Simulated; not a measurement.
Problem. The mean radii <r> (bohr) of the occupied orbitals of an atom or ion are listed with their occupations. All-electron calculation, scalar-relativistic Kohn-Sham, r2SCAN, spin-polarised, spherical densities, finite nucleus; meta-GGA in the generalised Kohn-Sham scheme; Fermi nuclear charge, rms radius of each element as measured or else 0.836 A^(1/3) + 0.57 fm. Program: a radial shooting solver on a logarithmic mesh with Libxc functionals.

orbital  occ.      <r>
1s up       1  0.01280
1s down     1  0.01280
2s up       1  0.05370
2s down     1  0.05370
2p up       3  0.05065
2p down     3  0.05065
3s up       1   0.1386
3s down     1   0.1386
3p up       3   0.1438
3p down     3   0.1438
3d up       5   0.1312
3d down     5   0.1312
4s up       1   0.2985
4s down     1   0.2986
4p up       3   0.3230
4p down     3   0.3230
4d up       5   0.3343
4d down     5   0.3343
4f up       7   0.3264
4f down     7   0.3264
5s up       1   0.6095
5s down     1   0.6092
5p up       3   0.6811
5p down     3   0.6805
5d up       5   0.7704
5d down     5   0.7687
6s up       1    1.172
6s down     1    1.167
5f up       1   0.9306
6p up       1    1.316

Name the element and its charge. Open shells, if any, are filled with parallel spins first.

Solution. Z = 96, curium, charge +14: Cm14+ in [Hg] 5f1 6p1. The 1s radius gives Z: for a bare nucleus <r> = (2 gamma + 1)/(2Z) with gamma = sqrt(1 - (Z/c)^2), 0.01264 bohr for Z = 96, and screening makes it slightly larger (0.01280 here). The occupations add up to 82, and the charge is Z minus that.

The run behind this took 0.35 s on one thread (processor not recorded).
